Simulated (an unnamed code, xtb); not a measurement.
One start, two levels: [C3H9Ge]+ (intended: bonds 2 C–C, 1 C–Ge, 6 C–H, 3 Ge–H), torsions set: C1-C2-C3-H8 = -60 deg, C1-C2-Ge4-H11 = 180 deg.

```xyz
13

C     -1.4261    -0.1609     0.5388
C     -0.0425    -0.1178     0.1523
C      0.9257    -1.0026     0.7383
Ge     0.5187     1.1731    -1.2697
H     -1.7472    -1.0977     0.9972
H     -1.5352     0.6214     1.3074
H     -2.0975     0.1633    -0.2613
H      1.0404    -0.9188     1.8178
H      0.6955    -2.0377     0.4464
H      1.8938    -0.8459     0.2390
H      1.9816     1.0046    -1.4656
H     -0.2819     0.7054    -2.4357
H      0.0745     2.5135    -0.8049
```
Charge +1, spin multiplicity 1.

With GFN2-xTB as run in xtb the first stationary point (minimum) lies 16.38 kJ/mol below the start; the intended bonds are there; point group C1.

Q: What does PBE0/def2-TZVP, restricted in the unnamed code give from the same start?

A: The same connectivity: the first stationary point (minimum) lies 25.65 kJ/mol below the start; the intended bonds are there; point group C1.
Distances (Å): C1–C2 1.442, C1–H5 1.092, C1–H6 1.116, C1–H7 1.091, C2–C3 1.443, C2–Ge4 2.011, C3–H8 1.092, C3–H9 1.115, C3–H10 1.091, Ge4–H11 1.524, Ge4–H12 1.532, Ge4–H13 1.526; angles (°): C2–C1–H5 115.1, C2–C1–H6 100.3, C2–C1–H7 115.2, H5–C1–H6 105.9, H5–C1–H7 113.6, H6–C1–H7 104.7, C1–C2–C3 119.8, C1–C2–Ge4 119.4, C3–C2–Ge4 120.8, C2–C3–H8 115.1, C2–C3–H9 101.0, C2–C3–H10 114.7, H8–C3–H9 106.1, H8–C3–H10 113.5 (the first ones only).  Bonds are judged by distance (1.2 times the sum of covalent radii, 1.32 for bridging hydrogen, 1.5 where pieces are held stiffly; atoms across a flat four-ring of two O, N, S or halogen bridges, and doubly bridged s-block atoms, are not joined).
